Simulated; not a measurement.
The iridium ion Ir+, configuration [Xe] 4f14 5d5 6s1 6d2 (not the ground configuration). Method: scalar-relativistic Kohn-Sham, SCAN, spin-polarised, spherical densities, finite nucleus; open shells are filled with parallel spins first (spin-orbit coupling, left out, can overturn this in heavy ions); meta-GGA in the generalised Kohn-Sham scheme; Fermi nuclear charge, rms radius 5.4032 fm; computed with a radial shooting solver on a logarithmic mesh with Libxc functionals.

Local quantities along the radius. ELF = 1/(1 + alpha^2) is the electron localisation function; alpha = (tau - tau_W)/tau_unif compares the Pauli kinetic energy density with that of the uniform gas (summed over spins). tau is taken from the large components.

| r (bohr) | ELF | alpha |
|---|---|---|
| 0.00124 | 0.999 | 0.02428 |
| 0.001708 | 0.999 | 0.02717 |
| 0.002352 | 0.999 | 0.03200 |
| 0.003239 | 0.998 | 0.04027 |
| 0.00446 | 0.997 | 0.05521 |
| 0.006142 | 0.993 | 0.08454 |
| 0.008527 | 0.978 | 0.1511 |
| 0.01174 | 0.911 | 0.3117 |
| 0.01617 | 0.666 | 0.7087 |
| 0.02227 | 0.363 | 1.324 |
| 0.03067 | 0.398 | 1.230 |
| 0.04223 | 0.668 | 0.7050 |
| 0.05816 | 0.726 | 0.6143 |
| 0.08009 | 0.445 | 1.117 |
| 0.1103 | 0.406 | 1.210 |
| 0.1519 | 0.705 | 0.6470 |
| 0.2092 | 0.528 | 0.9457 |
| 0.2881 | 0.310 | 1.491 |
| 0.3967 | 0.696 | 0.6613 |
| 0.5463 | 0.592 | 0.8301 |
| 0.7523 | 0.337 | 1.404 |
| 1.036 | 0.590 | 0.8338 |
| 1.438 | 0.603 | 0.8113 |
| 1.981 | 0.400 | 1.225 |
| 2.728 | 0.169 | 2.216 |
| 3.756 | 0.114 | 2.791 |
| 5.173 | 0.187 | 2.083 |
| 7.124 | 0.090 | 3.172 |
| 9.81 | 0.008 | 10.98 |
| 13.51 | 0.000 | 103.1 |

On this mesh the ELF has minima near r = 0.026, 0.094, 0.25, 0.75, 3.2 bohr, which separate the shells, and maxima near 0.050 (0.74), 0.15 (0.70), 0.47 (0.71), 1.2 (0.66), 5.2 (0.19).

Cost: the run behind this took 0.34 s on one thread (processor not recorded).
